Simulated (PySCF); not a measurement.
**Frontier levels across methods**

CH7B2PS.
Z-matrix (Å and degrees, PBE0-D3(BJ)/def2-SVP geometry), rows numbered from 1:
```
B 
S   1  1.7872
B   2  1.8387  1  107.76
C   3  1.5673  2  115.30  1  -163.94
P   3  1.9083  2  123.24  1     8.31
H   1  1.2044  2  116.10  3   179.23
H   1  1.2042  2  122.03  3     0.55
H   4  1.0995  3  114.15  2  -155.27
H   4  1.1009  3  112.84  2   -29.47
H   4  1.1069  3  106.95  2    86.80
H   5  1.4201  3  100.96  2    47.94
H   5  1.4235  3   97.73  2   146.76
```

Basis pcSseg-2 throughout (PySCF), one geometry. Geometry: PBE0-D3(BJ)/def2-SVP, one conformer, isolated molecule.

Q: How do the orbital energies, the gap and the dipole change with the method?

A: 
```
   method                    kind  HOMO (eV)  LUMO (eV)  gap (eV)  μ (D)  SCF cycles
     BLYP                     GGA      -6.09      -2.86      3.23   1.18          15
    B97-D                     GGA      -6.19      -2.83      3.37   1.18          14
     OPBE                     GGA      -6.24      -2.92      3.33   1.26          15
      PBE                     GGA      -6.25      -3.05      3.20   1.24          15
      KT2                     GGA      -6.29      -3.02      3.27   1.18          15
      KT3                     GGA      -6.30      -2.94      3.36   1.15          14
     BP86                     GGA      -6.34      -3.10      3.24   1.23          14
      LDA                     LDA      -6.36      -3.28      3.08   1.32          14
    B97-2           global hybrid      -7.08      -2.10      4.98   1.14          12
    B3LYP           global hybrid      -7.10      -2.30      4.80   1.12          12
     PBE0           global hybrid      -7.32      -2.13      5.18   1.16          13
 mPW1PW91           global hybrid      -7.34      -2.13      5.21   1.15          13
BHandHLYP           global hybrid      -8.26      -1.07      7.18   1.05          12
CAM-B3LYP  range-separated hybrid      -8.57      -1.03      7.54   1.11          12
  wB97X-D  range-separated hybrid      -9.12      -0.31      8.81   1.13          13
       HF            Hartree–Fock      -9.76       1.35     11.11   0.99          11
  LC-wPBE  range-separated hybrid      -9.90       0.05      9.94   1.14          13
```

The HOMO spans 3.81 eV, from BLYP down to LC-wPBE, and the gap runs from 3.08 eV (LDA) to 11.11 eV (HF). Over the methods BLYP (0 %), B97-D (0 %), OPBE (0 %), PBE (0 %), KT2 (0 %), KT3 (0 %), BP86 (0 %), LDA (0 %), B97-2 (21 %), B3LYP (20 %), PBE0 (25 %), mPW1PW91 (25 %), BHandHLYP (50 %), HF (100 %), a straight line through the gap against the share of exact exchange rises by 0.78 eV for each 10 % (correlation coefficient 0.999). The dipole ranges from 0.99 D (HF) to 1.32 D (LDA). This basis has no diffuse functions.

Cost: 17 timed runs behind this (inputs of 12 atoms) took 15 to 44 s of wall time each (median 33 s), on one thread of Intel Xeon 6975P-C. Among them: HF/pcSseg-2 NMR shielding, 15 s; B97-2/pcSseg-2 NMR shielding, 26 s; B3LYP/pcSseg-2 NMR shielding, 28 s; BLYP/pcSseg-2 NMR shielding, 34 s; wB97X-D/pcSseg-2 NMR shielding, 36 s; LC-wPBE/pcSseg-2 NMR shielding, 44 s. Each time covers all that its run computed. The hosts were shared with other jobs, which can slow a run.
